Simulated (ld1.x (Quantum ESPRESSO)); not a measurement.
**Pseudopotential generation for Tm: PAW, PBE, fully relativistic.**

ld1.x (Quantum ESPRESSO) 7.5 input, shortened:

```
&input
   title='Tm', zed=69., rel=2, dft='PBE', iswitch=3,
   config='[Xe] 4f13 5d0 6s2 6p0', rel_dist='average'
 /
 &inputp
   pseudotype=3, lpaw=.true., tm=.true., lloc=-2, rcloc=2.45,
   nlcc=.true., new_core_ps=.true., rcore=0.65,
   which_augfun='PSQ', rmatch_augfun_nc=.true.
 /
8
6S  1  0   2.00   0.00  2.95  3.70  0.0
6S  1  0   0.00   0.70  2.95  3.70  0.0
6P  2  1   0.00   0.00  4.10  4.45  0.0
6P  2  1   0.00   0.35  4.10  4.45  0.0
5D  3  2   0.00   0.00  1.90  2.20  0.0
5D  3  2   0.00   1.00  1.90  2.20  0.0
4F  4  3  13.00   0.00  0.65  0.90  0.0
4F  4  3   0.00   1.50  0.65  0.90  0.0
 &test
   configts(1)='4f13 5d0 6s2 6p0'
 /
```

Open shells are filled in proportion to 2j + 1 (rel_dist='average').

Problem. Is a potential produced?

Solution. No. ld1.x (Quantum ESPRESSO) 7.5 stopped with "find_q: too many iterations": no Bessel wave vectors were found for the pseudised augmentation function at its matching radius.

Run time: the run behind this lasted 0.91 s of wall time on one thread (processor not recorded).
